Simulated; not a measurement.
Species: AlH (charge 0, triplet). 
Structure (B3LYP-D3(BJ)/def2-TZVP minimum search):
```xyz
2

Al     0.0000     0.0000    -0.1147
H      0.0000     0.0000     1.4914
```
Charge 0, spin multiplicity 3.

Property: vertical ionisation energy (to the doublet state of charge +1; each state is the SCF solution reached for its spin), in eV. Cores are frozen in MP2, double hybrids, RPA and coupled cluster. Open shells: UHF or UKS. Spin-orbit coupling is left out. No relativistic terms. CBS marks a two-point X^-3 extrapolation of the correlation energy; Hartree-Fock from the larger set.

CCSD(T)/CBS(aug-cc-pV(T+d)Z,aug-cc-pV(Q+d)Z) gives 6.40 eV.

### Question
Another calculation gave 6.27 eV. Which level was it?
A. wB97M-V/def2-TZVPD
B. PBE0/def2-TZVPD
C. wB97X-V/def2-TZVPD

### Answer
C, wB97X-V/def2-TZVPD. The others give 6.45 (PBE0), 6.09 (wB97M-V) eV.
